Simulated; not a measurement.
One change: `B[SiH](C)C` becomes `B[SiH](C)[SiH3]`.

PBE0-D4/def2-TZVP geometries, multiplicity 1.

| property | `B[SiH](C)C` |
| --- | --- |
| size of the dipole moment (ωB97M-V/def2-TZVPP) / D | 0.77 |
| size of the dipole moment (PBE/def2-TZVPP) / D | 0.83 |
| HOMO–LUMO gap (B3LYP/def2-TZVPP) / eV | 5.23 |
| LUMO energy (ωB97M-V/def2-TZVPP) / eV | -0.24 |
| LUMO energy (PBE/def2-TZVPP) / eV | -3.17 |
| HOMO energy (B3LYP/def2-TZVPP) / eV | -7.61 |

**Question.** What does the change do to each property? (An estimate is asked.)

**Answer.** The calculation gave: 
```json
{"property": "size of the dipole moment (ωB97M-V/def2-TZVPP) / D", "`B[SiH](C)[SiH3]`": "1.02", "shift": "0.25"}
{"property": "size of the dipole moment (PBE/def2-TZVPP) / D", "`B[SiH](C)[SiH3]`": "1.01", "shift": "0.18"}
{"property": "HOMO–LUMO gap (B3LYP/def2-TZVPP) / eV", "`B[SiH](C)[SiH3]`": "4.89", "shift": "-0.34"}
{"property": "LUMO energy (ωB97M-V/def2-TZVPP) / eV", "`B[SiH](C)[SiH3]`": "-0.47", "shift": "-0.23"}
{"property": "LUMO energy (PBE/def2-TZVPP) / eV", "`B[SiH](C)[SiH3]`": "-3.28", "shift": "-0.11"}
{"property": "HOMO energy (B3LYP/def2-TZVPP) / eV", "`B[SiH](C)[SiH3]`": "-7.43", "shift": "0.18"}
```

With PBE0 the HOMO rises by 0.17 eV and the LUMO falls by 0.18 eV, so the gap narrows by about 0.35 eV. PBE moves the HOMO by 0.01 eV and ωB97M-V by 0.33 eV. Dipoles are sizes alone; their direction can turn.

B3LYP here is the variant with VWN-RPA as its local correlation; programs differ in this.

Wall-clock times of runs on species here (13 atoms): PBE0-D4/def2-TZVPP single point (2 runs), 1.8 to 3.3 s each; wB97M-V/def2-TZVPP single point (2 runs), 6.5 to 13 s each; B97M-V/def2-TZVPP single point, 11 s; PBE0-D4/def2-TZVP relaxation (2 runs), 12 to 26 s each; PBE0-D4/def2-TZVP vibrational analysis, 2.6 min. They ran on 4 threads of Arm Neoverse V1 or Intel Xeon Platinum 8375C. The hosts were shared, so the times are rough. The program was a development build.
